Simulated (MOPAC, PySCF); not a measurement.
C7H7F3Si, SMILES `FC(F)(F)c1ccccc1[SiH3]`, neutral singlet in the gas phase. 

Cartesian coordinates (Å):
SMILES: FC(F)(F)c1ccccc1[SiH3]
```xyz
18

F     -1.1298    -2.7956    -0.8028
C     -1.3813    -1.5547    -0.3586
F     -2.1642    -0.9536    -1.2813
F     -2.1243    -1.6762     0.7575
C     -0.1183    -0.7664    -0.1035
C      1.0814    -1.4672     0.0488
C      2.2645    -0.7824     0.3334
C      2.2422     0.6049     0.4702
C      1.0390     1.3003     0.3189
C     -0.1665     0.6391     0.0267
Si    -1.7155     1.7128    -0.1953
H      1.0878    -2.5524    -0.0600
H      3.1992    -1.3356     0.4485
H      3.1614     1.1509     0.6955
H      1.0404     2.3875     0.4323
H     -2.0312     1.9187    -1.6361
H     -2.8961     1.1331     0.4972
H     -1.3888     3.0368     0.4087
```
Charge 0, spin multiplicity 1.

All levels are single points at this geometry (B3LYP-D3(BJ)/def2-SVP); Pople sets use spherical d functions. Orbital energies aren't observables, and empty levels follow the basis.

| level | HOMO (eV) | LUMO (eV) | gap (eV) | dipole (D) | vertical IE, Delta-SCF (eV) |
|---|---|---|---|---|---|
| B3LYP-D3(BJ)/def2-TZVP in PySCF | -7.59 | -1.51 | 6.08 | 2.86 | 9.51 |
| M06-2X/def2-TZVP in PySCF | -8.92 | -0.55 | 8.37 | 2.90 | 9.75 |
| PBE-D3(BJ)/def2-TZVP in PySCF | -6.82 | -2.19 | 4.63 | 2.70 | 9.38 |
| PBE/6-31G* in PySCF | -6.49 | -1.76 | 4.73 | 2.43 | 9.15 |
| HF/6-31G* in PySCF | -9.57 | 2.56 | 12.13 | 3.10 | – |
| AM1 in MOPAC | -10.03 | -0.30 | 9.73 | 2.62 | – |
